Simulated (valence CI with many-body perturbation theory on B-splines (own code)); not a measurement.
Results of a calculation; reference values are marked as such.
# Energy levels of Hs⁴⁺

Level of theory: configuration interaction combined with many-body perturbation theory (CI+MBPT): four valence electrons over a frozen Dirac-Fock core [Rn] 5f14, radial functions for each j: 9 s, 9 p, 10 d, 8 f, 5 g, 3 h, 1 i, with the one-electron correlation potential Σ1, the two-electron term Σ2, the three-electron term Σ3, Breit, model QED; selected CI, second order for the rest, scaled by the run's own slope (own B-spline code, finite nucleus).

No measured levels were compared; by estimate terms of the open shell hold to 2 to 4 % of their energy, and close levels can change places; different configurations can be misplaced against each other by 1,000 to 8,000 cm⁻¹. Core correlation moves these levels by up to 15000 cm⁻¹, and in measured spectra 5 to 20 % of such shifts remained as error; rates that hang on mixing are uncertain with them.

Levels 1 to 45 of 63, with energies above the lowest level, (6d3/2^4) J=0. "Leading %" is the weight of the configuration and term that name the level; weights of strongly mixed levels are sums over their largest components and can fall short. In the jj column 3d3/2^4 stands for four electrons in 3d with j = 3/2.

| No. | Configuration | Term | J | E (cm⁻¹) | Leading % | Second component | Leading jj | g |
| --- | --- | --- | --- | --- | --- | --- | --- | --- |
| 1 | 6d⁴ | ³P | 0 | 0.0 | 54 | 35 % 6d⁴ ⁵D | 6d3/2^4 (90 %) |  |
| 2 | 6d⁴ | ⁵D | 1 | 12844 | 64 | 32 % 6d⁴ ³P | 6d3/2^3 6d5/2 (92 %) | 1.497 |
| 3 | 6d⁴ | ⁵D | 2 | 20120 | 62 | 11 % 6d⁴ ³F | 6d3/2^3 6d5/2 (66 %) | 1.328 |
| 4 | 6d⁴ | ³F | 4 | 22857 | 32 | 19 % 6d⁴ ⁵D | 6d3/2^3 6d5/2 (89 %) | 1.147 |
| 5 | 6d⁴ | ⁵D | 3 | 23760 | 46 | 24 % 6d⁴ ³F | 6d3/2^3 6d5/2 (68 %) | 1.263 |
| 6 | 6d³7s | ⁵F | 1 | 26979 | 66 | 22 % 6d³7s ³D | 6d3/2^3 7s (78 %) | 0.255 |
| 7 | 6d³7s | ⁵F | 2 | 29919 | 38 | 16 % 6d³7s ³D | 6d3/2^3 7s (67 %) | 1.086 |
| 8 | 6d⁴ | ⁵D | 0 | 31841 | 60 | 20 % 6d⁴ ³P | 6d3/2^2 6d5/2^2 (83 %) |  |
| 9 | 6d⁴ | ³F | 2 | 33990 | 26 | 20 % 6d⁴ ⁵D | 6d3/2^2 6d5/2^2 (61 %) | 1.060 |
| 10 | 6d⁴ | ³H | 4 | 35399 | 44 | 38 % 6d⁴ ⁵D | 6d3/2^2 6d5/2^2 (87 %) | 1.127 |
| 11 | 6d⁴ | ³G | 3 | 36356 | 45 | 35 % 6d⁴ ⁵D | 6d3/2^2 6d5/2^2 (70 %) | 1.061 |
| 12 | 6d⁴ | ³P | 1 | 37328 | 38 | 22 % 6d⁴ ⁵D | 6d3/2^2 6d5/2^2 (57 %) | 1.202 |
| 13 | 6d⁴ | ³H | 5 | 40488 | 68 | 29 % 6d⁴ ³G | 6d3/2^2 6d5/2^2 (97 %) | 1.084 |
| 14 | 6d³7s | ⁵F | 3 | 41289 | 62 | 10 % 6d⁴ ³F | 6d3/2^2 6d5/2 7s (72 %) | 1.223 |
| 15 | 6d³7s | ⁵F | 2 | 42259 | 33 | 20 % 6d⁴ ³P | 6d3/2^2 6d5/2 7s (46 %) | 1.247 |
| 16 | 6d⁴ | ³H | 6 | 43315 | 58 | 41 % 6d⁴ ¹I | 6d3/2^2 6d5/2^2 (95 %) | 1.098 |
| 17 | 6d⁴ | ³G | 4 | 44049 | 46 | 19 % 6d⁴ ¹G | 6d3/2^2 6d5/2^2 (64 %) | 1.060 |
| 18 | 6d⁴ | ³F | 2 | 44801 | 26 | 24 % 6d⁴ ³P | 6d3/2^2 6d5/2^2 (58 %) | 1.177 |
| 19 | 6d⁴ | ³F | 3 | 45249 | 30 | 24 % 6d³7s ⁵F | 6d3/2^2 6d5/2^2 (52 %) | 1.153 |
| 20 | 6d³7s | ⁵F | 4 | 48939 | 55 | 12 % 6d⁴ ¹G | 6d3/2^2 6d5/2 7s (56 %) | 1.223 |
| 21 | 6d³7s | ⁵P | 1 | 49500 | 60 | 22 % 6d³7s ³P | 6d3/2^2 6d5/2 7s (80 %) | 2.030 |
| 22 | 6d³7s | ³G | 5 | 50279 | 36 | 29 % 6d³7s ⁵F | 6d3/2^2 6d5/2 7s (70 %) | 1.213 |
| 23 | 6d³7s | ⁵P | 2 | 50743 | 22 | 22 % 6d⁴ ¹D | 6d3/2^2 6d5/2^2 (37 %) | 1.183 |
| 24 | 6d⁴ | ³F | 4 | 51647 | 35 | 25 % 6d⁴ ⁵D | 6d3/2^2 6d5/2^2 (39 %) | 1.203 |
| 25 | 6d⁴ | ³F | 3 | 54586 | 34 | 23 % 6d⁴ ³G | 6d3/2 6d5/2^3 (76 %) | 1.119 |
| 26 | 6d³7s | ³F | 2 | 54714 | 41 | 14 % 6d⁴ ³P | 6d3/2^2 6d5/2 7s (55 %) | 1.001 |
| 27 | 6d³7s | ³P | 0 | 57143 | 57 | 33 % 6d⁴ ¹S | 6d3/2^2 6d5/2 7s (55 %) |  |
| 28 | 6d³7s | ¹G | 4 | 57583 | 20 | 14 % 6d⁴ ¹G | 6d3/2 6d5/2^3 (36 %) | 1.071 |
| 29 | 6d⁴ | ³D | 1 | 58378 | 52 | 14 % 6d⁴ ³P | 6d3/2 6d5/2^3 (67 %) | 0.794 |
| 30 | 6d³7s | ³G | 3 | 59543 | 49 | 17 % 6d³7s ³F | 6d3/2^2 6d5/2 7s (74 %) | 0.897 |
| 31 | 6d⁴ | ³P | 2 | 60671 | 38 | 22 % 6d⁴ ³D | 6d3/2^2 6d5/2^2 (51 %) | 1.279 |
| 32 | 6d³7s | ³H | 4 | 61537 | 39 | 20 % 6d⁴ ³F | 6d3/2^2 6d5/2 7s (39 %) | 1.019 |
| 33 | 6d³7s | ⁵P | 3 | 61757 | 74 | 12 % 6d³7s ³D | 6d3/2^2 6d5/2 7s (50 %) | 1.540 |
| 34 | 6d³7s | ¹P | 1 | 61848 | 29 | 22 % 6d³7s ³P | 6d3/2^2 6d5/2 7s (56 %) | 0.910 |
| 35 | 6d⁴ | ¹I | 6 | 62038 | 57 | 38 % 6d⁴ ³H | 6d3/2 6d5/2^3 (91 %) | 1.070 |
| 36 | 6d⁴ | ³G | 5 | 62088 | 52 | 27 % 6d³7s ⁵F | 6d3/2 6d5/2^3 (69 %) | 1.224 |
| 37 | 6d⁴ | ³P | 0 | 62553 | 37 | 28 % 6d³7s ³P | 6d3/2 6d5/2^2 7s (31 %) |  |
| 38 | 6d⁴ | ¹F | 3 | 64263 | 28 | 25 % 6d⁴ ³D | 6d3/2 6d5/2^3 (59 %) | 1.121 |
| 39 | 6d⁴ | ³F | 2 | 65141 | 38 | 17 % 6d³7s ⁵P | 6d3/2 6d5/2^3 (34 %) | 1.044 |
| 40 | 6d³7s | ³G | 4 | 66717 | 27 | 23 % 6d⁴ ³F | 6d3/2 6d5/2^2 7s (41 %) | 1.115 |
| 41 | 6d³7s | ⁵P | 1 | 67007 | 27 | 26 % 6d⁴ ³P | 6d3/2 6d5/2^2 7s (62 %) | 1.626 |
| 42 | 6d³7s | ³H | 5 | 68319 | 45 | 27 % 6d³7s ⁵F | 6d3/2 6d5/2^2 7s (56 %) | 1.147 |
| 43 | 6d⁴ | ³F | 3 | 70801 | 31 | 24 % 6d³7s ³F | 6d3/2 6d5/2^3 (42 %) | 1.064 |
| 44 | 6d²7s² | ³F | 2 | 72349 | 18 | 14 % 6d⁴ ³F | 6d3/2 6d5/2^2 7s (27 %) | 0.983 |
| 45 | 6d⁴ | ¹D | 2 | 72532 | 24 | 23 % 6d⁴ ³P | 6d5/2^4 (34 %) | 1.108 |

Where two levels of one J and parity lie close, their mixing, g and order are uncertain.

The ionisation energy to 6d³ ⁴F3/2 of the next ion comes out as 51.677 eV (NIST: 51.2 ± 0.5 eV (semi-empirical)). All 63 levels together are meant to be complete up to 93150 cm⁻¹.

Time and hardware: the calculation behind this needed 7.2 min (wall time) on one thread of Intel Xeon at 2.3 GHz. The host was shared with other jobs.
